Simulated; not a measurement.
Sc II, 20 electrons, occupied as [Ar] 3d1 4s1.

Method: non-relativistic Kohn-Sham, PBE, spin-polarised, spherical densities, point nucleus; open shells are filled with parallel spins first; computed with a radial shooting solver on a logarithmic mesh with Libxc functionals.

Energy parts (hartree):
| part | energy |
|---|---|
| total | -760.15484 |
| kinetic | 759.44964 |
| electron-nucleus | -1794.59769 |
| Hartree | 313.51816 |
| exchange-correlation | -38.52494 |

Orbitals (lengths in bohr, moments of r in powers of bohr; <r^-3> diverges for s and p1/2):
orbital  occ.  eigenvalue (hartree)  <r^-3>   <1/r>      <r>      <r^4>
1s up       1             -160.8820       -   20.53  0.07360  0.0001355
1s down     1             -160.8810       -   20.53  0.07360  0.0001355
2s up       1             -17.51444       -   4.249   0.3461    0.03545
2s down     1             -17.50488       -   4.251   0.3460    0.03537
2p up       3             -14.50670   218.4   4.182   0.3086    0.02863
2p down     3             -14.49914   218.5   4.183   0.3085    0.02855
3s up       1              -2.27079       -   1.293    1.082      2.966
3s down     1              -2.23581       -   1.295    1.080      2.940
3p up       3              -1.50605   24.07   1.169    1.171      4.593
3p down     3              -1.46988   24.18   1.172    1.167      4.516
3d up       1              -0.38818   1.493  0.8018    1.693      35.16
3d down     0              -0.34518   1.553  0.8182    1.643      30.01
4s up       1              -0.37378       -  0.3895    3.338      246.1

The highest occupied level is 4s up at -10.171 eV. The spin density at the nucleus is 2.988 e/bohr^3 (1s 0.033, 2s -0.173, 3s -0.062, 4s 3.190), a Fermi contact field of 157 T. Spin moment in Bohr magnetons: 2. Summed over all electrons, <r^2> = 29.74 bohr^2, which gives a Langevin (diamagnetic) susceptibility term of -23.6 x 10^-6 cm^3/mol.

The run behind this took 0.18 s of wall time on one thread (processor not recorded).
